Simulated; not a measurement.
Species: the hassium ion Hs+. Configuration: [Rn] 5f14 6d5 7s2 (the NIST ground configuration). Calculated with a radial shooting solver on a logarithmic mesh with Libxc functionals: scalar-relativistic Kohn-Sham, PBEsol, spin-polarised, spherical densities, finite nucleus; open shells are filled with parallel spins first (spin-orbit coupling, left out, can overturn this in heavy ions); Fermi nuclear charge, rms radius 5.97 fm (estimated from 0.836 A^(1/3) + 0.57 fm).

Normalised radial functions P(r) = r R(r), r in bohr:

| r | 5f up | 7s up | 6d down |
|---|---|---|---|
| 0.0007404 | 0.0000 | 0.0402 | 0.0000 |
| 0.0008689 | 0.0000 | 0.0436 | 0.0000 |
| 0.001012 | 0.0000 | 0.0469 | 0.0000 |
| 0.001187 | 0.0000 | 0.0505 | 0.0000 |
| 0.001382 | 0.0000 | 0.0538 | 0.0000 |
| 0.001622 | 0.0000 | 0.0572 | 0.0001 |
| 0.001888 | 0.0000 | 0.0602 | 0.0001 |
| 0.002216 | 0.0000 | 0.0629 | 0.0002 |
| 0.002579 | 0.0000 | 0.0649 | 0.0002 |
| 0.003027 | 0.0000 | 0.0661 | 0.0004 |
| 0.003524 | 0.0000 | 0.0661 | 0.0005 |
| 0.004135 | 0.0000 | 0.0647 | 0.0008 |
| 0.004814 | 0.0000 | 0.0615 | 0.0012 |
| 0.005649 | 0.0001 | 0.0559 | 0.0018 |
| 0.006576 | 0.0001 | 0.0481 | 0.0026 |
| 0.007717 | 0.0002 | 0.0369 | 0.0039 |
| 0.008984 | 0.0003 | 0.0233 | 0.0056 |
| 0.01054 | 0.0005 | 0.0059 | 0.0083 |
| 0.01227 | 0.0009 | -0.0131 | 0.0119 |
| 0.01429 | 0.0016 | -0.0337 | 0.0169 |
| 0.01677 | 0.0027 | -0.0555 | 0.0242 |
| 0.01952 | 0.0045 | -0.0742 | 0.0336 |
| 0.02291 | 0.0077 | -0.0888 | 0.0467 |
| 0.02667 | 0.0126 | -0.0945 | 0.0627 |
| 0.0313 | 0.0209 | -0.0884 | 0.0835 |
| 0.03643 | 0.0333 | -0.0689 | 0.1066 |
| 0.04275 | 0.0534 | -0.0332 | 0.1330 |
| 0.04977 | 0.0816 | 0.0121 | 0.1575 |
| 0.05841 | 0.1245 | 0.0644 | 0.1778 |
| 0.068 | 0.1806 | 0.1073 | 0.1860 |
| 0.0798 | 0.2582 | 0.1307 | 0.1753 |
| 0.0929 | 0.3488 | 0.1199 | 0.1405 |
| 0.109 | 0.4569 | 0.0683 | 0.0747 |
| 0.1269 | 0.5602 | -0.0117 | -0.0120 |
| 0.1489 | 0.6495 | -0.1044 | -0.1148 |
| 0.1734 | 0.6905 | -0.1670 | -0.2011 |
| 0.2035 | 0.6582 | -0.1712 | -0.2503 |
| 0.2369 | 0.5333 | -0.1018 | -0.2330 |
| 0.278 | 0.2943 | 0.0306 | -0.1370 |
| 0.3236 | -0.0204 | 0.1640 | 0.0139 |
| 0.3767 | -0.3827 | 0.2431 | 0.1848 |
| 0.4421 | -0.7544 | 0.2169 | 0.3279 |
| 0.5146 | -1.0356 | 0.0828 | 0.3767 |
| 0.6039 | -1.2050 | -0.1221 | 0.3060 |
| 0.7031 | -1.2293 | -0.2966 | 0.1311 |
| 0.8251 | -1.1294 | -0.3773 | -0.1237 |
| 0.9605 | -0.9544 | -0.3172 | -0.3773 |
| 1.127 | -0.7342 | -0.1218 | -0.6011 |
| 1.312 | -0.5291 | 0.1381 | -0.7380 |
| 1.54 | -0.3448 | 0.4154 | -0.7907 |
| 1.793 | -0.2113 | 0.6196 | -0.7634 |
| 2.104 | -0.1148 | 0.7304 | -0.6769 |
| 2.449 | -0.0582 | 0.7283 | -0.5637 |
| 2.874 | -0.0253 | 0.6330 | -0.4331 |
| 3.346 | -0.0100 | 0.4902 | -0.3134 |
| 3.926 | -0.0032 | 0.3291 | -0.2045 |
| 4.571 | -0.0009 | 0.1990 | -0.1248 |
| 5.364 | -0.0002 | 0.1016 | -0.0668 |
| 6.245 | 0.0000 | 0.0458 | -0.0326 |
| 7.328 | 0.0000 | 0.0164 | -0.0132 |
| 8.531 | 0.0000 | 0.0050 | -0.0047 |

5f up: eigenvalue -52.930 eV, 1 radial node at r = 0.321 bohr, <r> = 0.804 bohr, 90 % of the charge inside 1.23 bohr. 7s up: eigenvalue -16.610 eV, 6 radial nodes at r = 0.0111, 0.0479, 0.124, 0.269, 0.550, 1.21 bohr, <r> = 2.56 bohr, 90 % of the charge inside 3.68 bohr. 6d down (empty): eigenvalue -12.338 eV, 3 radial nodes at r = 0.124, 0.320, 0.766 bohr, <r> = 1.99 bohr, 90 % of the charge inside 3.06 bohr.

Run time: the calculation behind this needed 0.34 s of wall time on one thread (processor not recorded).
